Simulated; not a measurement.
`BC[SiH2]S` + H₂Te → `S[SiH2][TeH]` + `BC`  (ligand exchange at the Si–C bond)

Program: an electronic-structure code. Geometries: PBE0-D4/def2-TZVP. ΔE: electronic, gas phase. CCSD(T)/CBS is the MP2 limit (def2-TZVPP, def2-QZVPP) plus CCSD(T) − MP2 in def2-TZVPP, frozen cores. This one scheme is used for every species. Functionals use def2-TZVPP. Elements past krypton have def2 core potentials. For Te outer-core shells are correlated without core-valence functions, which leaves a few kJ/mol of doubt a bond. One conformer a species, not always the lowest.

**Question.** Is it downhill or uphill in electronic energy at CCSD(T)/CBS, and by how much? (Estimate.)

**Answer.** The calculation gave: Downhill: ΔE = -11.2 kcal/mol.

**Question.** What do these levels give: r2SCAN0-D4, BHLYP, LC-ωPBE, HF/def2-SVP, CCSD/def2-SVP, CCSD/CBS(def2)? (An estimate is asked.)

**Answer.** Computed: r2SCAN0-D4 -11.0, BHLYP -10.7, LC-ωPBE -10.0, HF/def2-SVP -11.3, CCSD/def2-SVP -9.2, CCSD/CBS(def2) -11.2 kcal/mol.

Largest T1 diagnostic among the species: 0.011.

At CCSD(T), def2-SVP lies +2.2 kcal/mol from the extrapolated value and def2-TZVPP +2.0 kcal/mol. Leaving LDA and LC-ωPBE aside and taking each functional with its dispersion term where it has one, the values, not all of them listed here, spread over 2.1 kcal/mol, from BHLYP-D4 to B97M-V. LDA lies +1.7 kcal/mol from PBE without D4.

Wall times of runs on species here (3 to 11 atoms): CCSD(T)/def2-SVP single point (4 runs), 0.25 to 4.3 s each; LC-wPBE/def2-TZVPP single point (3 runs), 1.5 to 4.2 s each; MP2/def2-QZVPP single point (2 runs), 17 to 33 s each; PBE0-D4/def2-TZVP vibrational analysis (4 runs), 1.5 s to 3.4 min each. They ran on 2 threads of Arm Neoverse V1 (where recorded). Some hosts were shared, and the program was a development build.
